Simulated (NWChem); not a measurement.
```csv
,SMILES,formula,geometry optimised at
A,F[C@@H]1C=C[SiH2]1,C3H5FSi,B3LYP/6-31G* (spherical d)
B,O=CC[SiH2]O,C2H6O2Si,B3LYP/6-31G* (spherical d)
C,CB(C)C,C3H9B,B3LYP/6-31G* (spherical d)
D,CC(B)C,C3H9B,B3LYP/6-31G* (spherical d)
```

Q: Rank by dipole moment, lowest first, as NWChem gives it at BLYP/def2-SVP. Flexible species stand in one conformer each, which need not be the lowest.

A: C (0.01 D), D (0.69 D), A (1.58 D), B (2.42 D)
